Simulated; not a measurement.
All-electron atom: the argon ion Ar2+ in [Ne] 3s1.75 3p4 4s0.25 (fractional occupations, a model configuration). All-electron calculation, scalar-relativistic Kohn-Sham, BP86, spin-polarised, spherical densities, finite nucleus; open shells are filled with parallel spins first; Fermi nuclear charge, rms radius 3.4274 fm. Program: a radial shooting solver on a logarithmic mesh with Libxc functionals.

X-ray form factor f0, the Fourier transform of the density (f0(0) = 16):

sin(theta)/lambda (1/angstrom)  f0 (electrons)
0.05                                    15.677
0.1                                     14.826
0.15                                    13.688
0.2                                     12.467
0.25                                    11.296
0.3                                     10.255
0.4                                      8.667
0.5                                      7.624
0.6                                      6.872
0.8                                      5.609
1                                        4.438
1.25                                     3.242
1.5                                      2.426
2                                        1.616

The run behind this took 0.19 s on one thread (processor not recorded).
